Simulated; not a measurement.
Polarisabilities and homonuclear dispersion coefficients (atomic units). Method: scalar-relativistic Kohn-Sham, LB94 model potential, spin-polarised, spherical densities, finite nucleus; open shells are filled with parallel spins first (spin-orbit coupling, left out, can overturn this in heavy ions); Fermi nuclear charge, rms radius of each element as measured or else 0.836 A^(1/3) + 0.57 fm; computed with a radial shooting solver on a logarithmic mesh with Libxc functionals. Response by self-consistent Sternheimer equations with the Hartree and adiabatic LDA kernel, the relativistic mass of each level held fixed and spin-orbit coupling left out. For heavy and open-shell atoms this level of theory can miss by tens of per cent. "Uncoupled" leaves out the induced potential. Quadrupole and octupole values are given only where no p, d or f shell is open.

species	configuration	alpha1 (bohr^3)	alpha1, uncoupled	C6	recommended alpha1
Nb	[Kr] 4d4 5s1	71.11	121.4	732.1	98 +/- 8
Ru2+	[Kr] 4d6	8.011	11.85	43.23	-
Fm3+	[Rn] 5f11	6.709	14.66	47.20	-
Pm+	[Xe] 4f5 6s1	64.94	94.84	551.8	-
Co	[Ar] 3d7 4s2	39.65	70.91	294.4	55 +/- 4
Nd3+	[Xe] 4f3	6.845	12.26	41.11	-

Recommended values: Schwerdtfeger and Nagle, table of static dipole polarisabilities (2023 update), measured or computed.

Run times: 6 timed runs behind this needed 0.63 to 3.2 s of wall time each (median 1.6 s), on one thread (processor not recorded).
